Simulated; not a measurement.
Input (B3LYP-D3(BJ)/def2-TZVP) for SnBr2 held in a triplet state, not its singlet ground state. The relaxation is local: it starts and ends at an acute Br–Sn–Br angle, with the two Br atoms close together, and this need not be the lowest triplet structure:

Input:
```yaml
crystal:
  periodic: [false, false, false]
  atoms:
    - {symbol: Sn, position_ang: [-0.05553215, 0.02630764, 1.44326591]}
    - {symbol: Br, position_ang: [0.88813233, 1.37641757, -0.69798727]}
    - {symbol: Br, position_ang: [-0.80553517, -1.39181337, -0.72958966]}
basis:
  gaussian:
    orbitals: def2-TZVP
hamiltonian:
  xc: b3lyp
  dispersion: d3bj
magnetization: {spin_polarized: true, initial_magnetization: 2}
relax: {f_tol: 0.002, max_steps: 150}
```

End of the output:

```
the calculation of the forces begins
reference -145928.39789231 eV, -5362.7697087217 hartree; 47, 45 occupied and 99, 101 virtual orbitals, 1213 factors
relax step   4: F+E_penalty+E_count = -145928.64965240 eV  Δ(F+E_penalty+E_count) = -3.468e-4 eV  max|allowed force component| = 1.626e-3 eV/Å  Δτ_max = 0.0081 Å  (33 SCF iters, accepted)
integrals: 0.12 GiB planned
1213 factors; integrals over basis functions are off by at most 2.8e-4 eV
mean field: 1.50 GiB planned
mean field evaluation 96: about -145927.7131 eV, gradient 3.9e0 eV
mean field -145928.39766934 eV, -5362.7697005278 hartree, gradient 1.0e-5 eV, S^2 2.005614; 2 other end points of the search recorded, 0 dependent functions left out
the calculation of the forces begins
reference -145928.39789231 eV, -5362.7697087217 hartree; 47, 45 occupied and 99, 101 virtual orbitals, 1213 factors
Total energy: -145928.64987536 eV, -5362.7789689281 hartree
Atom 0 at    -0.060883     0.028394     1.564795 Å, force     0.000056     0.000063    -0.000321 eV/Å
Atom 1 at     0.810099     1.243472    -0.760117 Å, force    -0.001007    -0.001626     0.000206 eV/Å
Atom 2 at    -0.722151    -1.260954    -0.788989 Å, force     0.000951     0.001562     0.000115 eV/Å
Dipole moment:    -0.020312     0.007185     0.453059 e Å
```
